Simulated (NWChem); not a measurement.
```csv
,SMILES,formula,geometry optimised at
A,C1=NC(N=C1)=C,C4H4N2,B3LYP/6-31G* (spherical d)
B,C=C=C(N)C#N,C4H4N2,B3LYP/6-31G* (spherical d)
C,N#CCCC#N,C4H4N2,B3LYP/6-31G* (spherical d)
D,FC(F)/C=C/Cl,C3H3ClF2,B3LYP/6-31G* (spherical d)
```

Rank by dipole moment, lowest first, as NWChem gives it at B3LYP/def2-TZVP. Flexible species stand in one conformer each, which need not be the lowest.

C (0.00 D), A (0.59 D), D (1.49 D), B (4.56 D)
